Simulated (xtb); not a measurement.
Species: CH4Ge, SMILES `[CH3][GeH]` (charge 0, multiplicity 3).

Task: Give a relaxed geometry from GFN2-xTB in xtb 6.7.1.

Result: Several could match; the one computed here: the end point of this relaxation (other conformers can exist; outside a Z-matrix the atoms follow the SMILES, hydrogens last).
Z-matrix (Å, degrees):
```
C
H 1 1.0833
H 1 1.0848 2 109.89
H 1 1.0848 2 109.90 3 -121.49
Ge 1 2.0545 2 109.32 3 119.32
H 5 1.5912 1 111.41 2 179.50
```
